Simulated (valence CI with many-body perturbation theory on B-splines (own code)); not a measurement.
## Ladder of approximations for Fm²⁷⁺

Calculated by relativistic CI+MBPT: five valence electrons over a frozen Dirac-Fock core [Xe] 4f14, radial functions for each j: 7 s, 7 p, 8 d, 6 f, 4 g, 1 h, with the one-electron correlation potential Σ1 (screened to all orders), the two-electron term Σ2, the three-electron term Σ3, Breit, model QED; selected single and double excitations, second order for the rest (own B-spline code, finite nucleus).

The last digits are not significant, and no measured levels were compared; by estimate large intervals hold to a few tenths of a per cent, small ones and those within an open d or f shell to about a per cent. Only levels of the ground parity were solved; by the run's estimate the other parity begins above the list, which can be wrong where configurations are misplaced.

Each rung adds one term. CI alone is the Dirac-Coulomb CI over the frozen core; QED comes last and gives the full result, which names the levels. Energies are above (5d3/2^4 5d5/2) J=5/2 on the same rung, in cm⁻¹.

Levels are named by their leading jj configuration (3d3/2^4 stands for four electrons in 3d with j = 3/2), which in mixed levels can hold well under half, so a name can repeat and another be missing. Letters in brackets count levels of one name in rising energy.

```tsv
Level	CI alone	+ Σ1	+ Σ2	+ Σ3	+ Breit	Full
(5d3/2^3 5d5/2^2) J=5/2 [a]	118943	120480	121754	122304	120205	120553
(5d3/2^3 5d5/2^2) J=7/2 [a]	145727	147266	147060	146989	144863	145205
(5d3/2^3 5d5/2^2) J=3/2 [a]	147551	149087	150094	149824	147806	148151
(5d3/2^3 5d5/2^2) J=11/2	153288	154852	153389	153353	150951	151295
(5d3/2^3 5d5/2^2) J=9/2	161664	163242	161983	161699	159442	159788
(5d3/2^3 5d5/2^2) J=5/2 [b]	167265	168860	168589	168140	165908	166261
(5d3/2^3 5d5/2^2) J=1/2	173047	174686	175162	174536	172378	172741
(5d3/2^3 5d5/2^2) J=7/2 [b]	177777	179356	178089	177245	175086	175431
(5d3/2^3 5d5/2^2) J=3/2 [b]	209774	211447	212486	211236	209102	209471
(5d3/2^2 5d5/2^3) J=5/2 [a]	261808	264837	267402	267616	263506	264190
(5d3/2^2 5d5/2^3) J=7/2 [a]	281732	284823	285830	285735	281441	282134
(5d3/2^2 5d5/2^3) J=11/2	287321	290430	290052	290068	285546	286239
(5d3/2^2 5d5/2^3) J=9/2 [a]	289437	292532	292783	292562	288169	288859
(5d3/2^2 5d5/2^3) J=1/2 [a]	294151	297260	298873	298397	294240	294936
(5d3/2^2 5d5/2^3) J=13/2	301898	305033	303544	303371	298637	299330
(5d3/2^2 5d5/2^3) J=3/2 [a]	297962	301052	304453	303844	299694	300389
(5d3/2^2 5d5/2^3) J=5/2 [b]	301919	305023	306140	305506	301242	301935
(5d3/2^2 5d5/2^3) J=9/2 [b]	315516	318624	320020	319302	314936	315630
(5d3/2^2 5d5/2^3) J=7/2 [b]	320681	323812	323683	322735	318310	319005
(5d3/2^2 5d5/2^3) J=5/2 [c]	320738	323845	325745	324746	320566	321261
(5d3/2^2 5d5/2^3) J=3/2 [b]	324353	327430	327748	326094	321879	322565
(5d3/2^2 5d5/2^3) J=1/2 [b]	334303	337406	339197	337644	333468	334162
(5d3/2^2 5d5/2^3) J=7/2 [c]	337399	340533	341665	340352	335998	336694
(5d3/2^2 5d5/2^3) J=9/2 [c]	355977	359135	358655	357145	352761	353459
(5d3/2^2 5d5/2^3) J=3/2 [c]	383430	386569	386038	383683	379550	380245
(5d3/2^2 5d5/2^3) J=5/2 [d]	391240	394452	394994	392727	388483	389193
(5d3/2 5d5/2^4) J=5/2 [a]	426546	431127	436026	435295	429038	430074
(5d3/2 5d5/2^4) J=7/2 [a]	446740	451389	455141	454257	447812	448858
(5d3/2 5d5/2^4) J=3/2 [a]	450683	455310	459982	458915	452649	453691
(5d3/2 5d5/2^4) J=11/2	454724	459396	461689	460947	454269	455315
(5d3/2 5d5/2^4) J=9/2	466832	471483	473576	472312	465794	466836
```

(1) How does the ionisation energy move along the ladder, and which term matters most?

Results:

(1) CI alone 779.41, + Σ1 781.56, + Σ2 783.85, + Σ3 783.87, + Breit 783.59, + QED 783.63 eV. The largest step is Σ2, 2.29 eV, with Σ1 about as large (2.15). NIST lists 782 ± 4 eV (theoretical).

Time and hardware: the calculation behind this took 5.7 min (wall time) on one thread of Arm Neoverse V1. The host was shared with other jobs, which can slow a run.
